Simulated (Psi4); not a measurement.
N2O, triplet, at a GFN2-xTB geometry (a higher spin typed on purpose: for a closed-shell molecule this is an excited state). Base run: PBE/def2-SVP (Psi4 1.11).

Psi4 was given this input:
```
memory 2 GB

molecule mol {
0 3
  N    -1.112080    0.187701   -0.087967
  N    -0.066697   -0.372410    0.096626
  O     1.031429    0.161620   -0.007577
}

set basis def2-svp
set reference uks

energy('pbe')
print_variables()
```

Variants of this job, named by their change:

```tsv
change	ΔE vs base (mEh)	SCF cycles	grid points	basis functions
base	0.000	10	63169	42
dft_spherical_points = 110	-0.326	10	22961	42
puream = false	-5.578	10	63169	45
dft_basis_tolerance = 1e-8	0.000	10	60952	42
scf_type = direct	0.041	12	63169	42
dft_pruning_scheme = treutler	0.012	10	34303	42
level_shift = 0.3	0.000	11	63169	42
scf_initial_accelerator = none	0.000	10	63169	42
scf_type = mem_df	0.000	10	63169	42
basis_guess = sto-3g	0.000	9	63169	42
guess = sap	0.000	10	63169	42
damping_percentage = 50	0.001	55	63169	42
dft_radial_scheme = mura	0.000	10	64382	42
```

Open shells are given as the SCF converged; they aren't shown to be the lowest states, and a large step between rows can be another state.
